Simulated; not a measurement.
`C=[N][AlH][SiH3]` + H₂O → `[OH][AlH][SiH3]` + `C=N` at 400 K and 1 bar (formal hydrolysis of the Al–N bond).

Gas-phase electronic energies from the program, PBE0-D4/def2-TZVP geometries. CCSD(T)/CBS is the MP2 limit (def2-TZVPP, def2-QZVPP) plus CCSD(T) − MP2 in def2-TZVPP, frozen cores. This one scheme is used for every species. Each species was taken in one conformer, which may not be the lowest.

```json
{"species": "`C=[N][AlH][SiH3]`", "CCSD(T)/CBS energy (Eh)": "-627.43666", "H − E (kJ/mol)": "195.3", "S (J/(mol·K))": "392.9"}
{"species": "H₂O", "CCSD(T)/CBS energy (Eh)": "-76.37941", "H − E (kJ/mol)": "69.8", "S (J/(mol·K))": "198.6"}
{"species": "`[OH][AlH][SiH3]`", "CCSD(T)/CBS energy (Eh)": "-609.31389", "H − E (kJ/mol)": "147.0", "S (J/(mol·K))": "361.3"}
{"species": "`C=N`", "CCSD(T)/CBS energy (Eh)": "-94.52360", "H − E (kJ/mol)": "119.4", "S (J/(mol·K))": "238.9"}
```

H − E and S are ideal-gas, rigid-rotor, harmonic terms from PBE0-D4/def2-TZVP, for one conformer and one mirror image of each species. 1 Eh = 2625.50 kJ/mol, R = 8.31446 J/(mol·K).

**Question.** By hand: ΔE, ΔH, ΔS and ΔG.

**Answer.** ΔE = (-609.31389) + (-94.52360) − (-627.43666) − (-76.37941) = -0.02142 Eh = -56.2 kJ/mol. Δ(H − E) = 147.0 + 119.4 − 195.3 − 69.8 = 1.3, so ΔH = -54.9 kJ/mol. ΔS = 361.3 + 238.9 − 392.9 − 198.6 = 8.7 J/(mol·K). ΔG = -54.9 − 400 × (8.7)/1000 = -58.4 kJ/mol.

**Question.** By hand: the equilibrium constant, and the temperature at which ΔG would vanish if ΔH and ΔS stayed fixed.

**Answer.** log₁₀ K = −ΔG/(RT ln 10) = 7.6. ΔH and −TΔS have one sign here, so there is no such temperature.

The number of gas molecules stays the same, so ΔS is small and ΔH decides. A doubt of 5 kJ/mol in ΔE shifts log₁₀ K by 0.7 here. Other conformers and mirror images would add mixing entropy, several J/(mol·K) or more a flexible species. Modes under 60 cm⁻¹, often nearly free rotors, make the harmonic entropy too high. These are equilibria of isolated gas molecules and say nothing of rates. Largest T1 diagnostic: 0.015 (customary marks: 0.02 for closed shells, 0.045 for open ones).

ΔS is within the doubt of such terms, so its sign, and with it that verdict, could turn.

Wall-clock times of runs on species here (3 to 10 atoms): PBE0-D4/def2-TZVPP single point (4 runs), 0.2 to 4 s each; CCSD(T)/def2-QZVPP single point (2 runs), 1.4 to 21 s each; PBE0-D4/def2-TZVP relaxation (4 runs), 0.8 s to 3.9 min each; CCSD(T)/def2-TZVPP single point (4 runs), 0.3 to 43 s each; MP2/def2-QZVPP single point (2 runs), 13 to 20 s each; PBE0-D4/def2-TZVP vibrational analysis (4 runs), 0.8 s to 2.1 min each. They ran on 2 threads of Arm Neoverse V1 or Intel Xeon 6975P-C (where recorded). Some hosts were shared, so the times are rough. The program was a development build.
